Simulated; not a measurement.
Consider the ligand exchange at the Si–S bond: `C[SiH2]S[SiH2]Cl` + `BN[SiH3]` → `BN([SiH3])[SiH2]C` + `S[SiH2]Cl`.

Calculated with an electronic-structure code (gas phase, PBE0-D4/def2-TZVP geometries, no zero-point term in ΔE). CCSD(T)/CBS adds triple-zeta CCSD(T) − MP2 to the extrapolated MP2 energy (def2 sets, frozen cores). Functionals use def2-TZVPP. Each species was taken in one conformer, which may not be the lowest.

`C[SiH2]S[SiH2]Cl`:

Cartesian coordinates in Å:
```
C -0.013 -1.979 -0.429
Si 0.426 -0.287 -1.068
S 1.487 0.865 0.406
Si -0.254 1.829 1.140
Cl 0.208 2.704 2.935
H 0.888 -2.526 -0.144
H -0.538 -2.552 -1.198
H -0.659 -1.903 0.448
H 1.314 -0.368 -2.254
H -0.803 0.472 -1.434
H -0.715 2.896 0.224
H -1.343 0.849 1.373
```

`BN[SiH3]`:

Z-matrix (Å, degrees):
```
Si
N 1 1.745
H 1 1.487 2 110.4
H 1 1.480 2 107.6 3 -120.5
H 1 1.487 2 110.4 3 119.0
B 2 1.399 1 126.7 3 120.4
H 2 1.011 1 116.7 3 -59.6
H 6 1.198 2 119.6 1 -180.0
H 6 1.198 2 119.0 1 -0.0
```

`BN([SiH3])[SiH2]C`:

```xyz
15

B     1.073   -1.057    1.103
N     0.734   -0.017    0.219
Si    1.816    0.526   -1.044
Si   -0.846    0.741    0.404
C    -2.211   -0.411   -0.114
H     0.289   -1.381    1.956
H     2.128   -1.619    1.009
H     2.249    1.925   -0.789
H     2.994   -0.372   -1.084
H     1.108    0.496   -2.352
H    -1.019    1.166    1.816
H    -0.831    1.952   -0.464
H    -2.091   -0.711   -1.157
H    -2.209   -1.311    0.505
H    -3.185    0.074   -0.007
```

`S[SiH2]Cl`:

Cartesian coordinates in Å:
```
S 1.245 -1.081 -0.433
Si -0.373 0.050 0.339
Cl -1.714 0.620 -1.109
H 1.803 -0.037 -1.071
H 0.103 1.293 0.984
H -1.063 -0.845 1.291
```

CCSD(T)/CBS gives +17.8 kJ/mol.

Problem. Another level gave +17.6 kJ/mol. Which?
A. B2PLYP/def2-TZVPP
B. PBE-D4/def2-TZVPP
C. r2SCAN-D4/def2-TZVPP
D. CCSD/def2-TZVPP

Solution. A. B2PLYP 17.6, r2SCAN-D4 22.2, PBE-D4 26.4, CCSD/def2-TZVPP 13.2 kJ/mol.

Largest T1 diagnostic among the species: 0.012.

CCSD(T)/CBS has its own doubt, a few kJ/mol and more with outer-core shells, so smaller differences from it don't rank the levels.

Wall-clock times of runs on species here (6 to 15 atoms): PBE-D4/def2-TZVPP single point (4 runs), 1.1 to 3.4 s each on 2 to 4 threads, plus one NVIDIA H100 GPU for one of the runs; PBE0-D4/def2-TZVP vibrational analysis (3 runs), 32 to 90 s each on 2 to 4 threads, plus one NVIDIA H100 GPU for one of the runs. They ran on various AMD EPYC, Arm Neoverse and Intel Xeon processors (where recorded). Some hosts and some GPUs were shared with other jobs. The program was a development build.
